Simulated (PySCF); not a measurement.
The PySCF input:
```python
from pyscf import gto, scf, dft, solvent

mol = gto.M(
    atom='''
Si   -0.828300    0.081700   -0.090000
As    1.411700   -0.167400   -0.658300
H    -1.659200   -0.687700   -1.026200
H    -1.225100    1.489800   -0.207900
H    -1.181800   -0.359800    1.266700
H     1.636600   -1.228700    0.384600
H     1.846200    0.872100    0.331000
''',
    basis='6-31g*',
    charge=0,
    spin=2,
    verbose=3,
)

mf = dft.UKS(mol)
mf.xc = 'pbe0'
mf = mf.ddCOSMO()
mf.with_solvent.eps = 35.688
mf.kernel()
mf.analyze()
```

**Question.** What does this run give for the number of basis functions, total energy, <S^2>, dipole moment, HOMO energy?

**Answer.** 
```
Item                               Value
-------------------------  -------------
number of basis functions             60
total energy               -2527.4441 Eh
<S^2>                              2.006
dipole moment                     2.47 D
HOMO energy                     -1.98 eV
```

These values belong to a triplet (`spin=2`), an excited state of silylarsine, SiH₃AsH₂, whose ground state is a closed-shell singlet. The HOMO is the highest occupied spin-up level. The SCF solution isn't shown to be the lowest triplet.
